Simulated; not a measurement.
Values are calculated unless marked as measured or tabulated.
Task: Coherent X-ray form factor from a spherical all-electron density. Level of theory: Dirac Kohn-Sham, BLYP, spin-unpolarised, spherical densities, finite nucleus; Fermi nuclear charge, rms radius of each element as measured or else 0.836 A^(1/3) + 0.57 fm (a radial shooting solver on a logarithmic mesh with Libxc functionals).

sin(theta)/lambda (1/angstrom),f0 (electrons)
0.05,102.473
0.1,98.730
0.15,94.094
0.2,89.240
0.25,84.387
0.3,79.645
0.4,70.861
0.5,63.361
0.6,57.156
0.8,47.756
1,41.010
1.25,34.718
1.5,29.714
2,21.917

The species is in the configuration that NIST lists as its ground one. Which atom or ion scatters so?

Result: Neutral rutherfordium, [Rn] 5f14 6d2 7s2. Extrapolating in s^2 from the first two rows gives f0(0) = 103.7, near the electron count 104; among species with that count, the fall with angle is slower the higher Z, and the table is that of Z = 104; from so few rows the species is fixed only to a neighbour or two.

Run time: the calculation behind this took 0.22 s of wall time on one thread (processor not recorded).
